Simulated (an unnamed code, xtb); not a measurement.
One start, two levels: CH6F2Si2 (intended: SMILES FC(F)([SiH3])[SiH3]), every atom displaced at random, sigma 0.10 A.

```xyz
11

F      1.7964    -0.2296    -0.2357
C      0.3730    -0.3188    -0.3291
F      0.4081    -1.4439    -1.5032
Si    -0.3008     1.3043    -0.9347
Si     0.0057    -1.0244     1.1223
H     -1.5905     1.1608    -1.0232
H      0.1016     2.2207     0.1681
H      0.3418     1.4404    -2.1161
H      0.4194    -2.1932     1.6486
H     -1.5680    -1.1003     0.8804
H      0.0132     0.1840     2.3228
```
Charge 0, spin multiplicity 1.

With GFN2-xTB in xtb the first stationary point (minimum) lies 3.13 eV below the start; the intended bonds are there; point group C2v.

Q: What does B3LYP (VWN5)/def2-TZVP, restricted (unnamed code) give from the same start?

A: The same connectivity: the first stationary point (minimum) lies 3.05 eV below the start; the intended bonds are there; point group C2v.
Bond lengths (Å): F1–C2 1.398, C2–F3 1.398, C2–Si4 1.927, C2–Si5 1.927, Si4–H6 1.480, Si4–H7 1.480, Si4–H8 1.478, Si5–H9 1.478, Si5–H10 1.480, Si5–H11 1.480; angles (°): F1–C2–F3 105.9, F1–C2–Si4 107.6, F1–C2–Si5 107.6, F3–C2–Si4 107.6, F3–C2–Si5 107.6, Si4–C2–Si5 119.7, C2–Si4–H6 108.4, C2–Si4–H7 108.4, C2–Si4–H8 108.2, H6–Si4–H7 109.9, H6–Si4–H8 111.0, H7–Si4–H8 111.0, C2–Si5–H9 108.2, C2–Si5–H10 108.4 (the first ones only).  Bonds are judged by distance (1.2 times the sum of covalent radii, 1.32 for bridging hydrogen, 1.5 where pieces are held stiffly; atoms across a flat four-ring of two O, N, S or halogen bridges, and doubly bridged s-block atoms, are not joined).
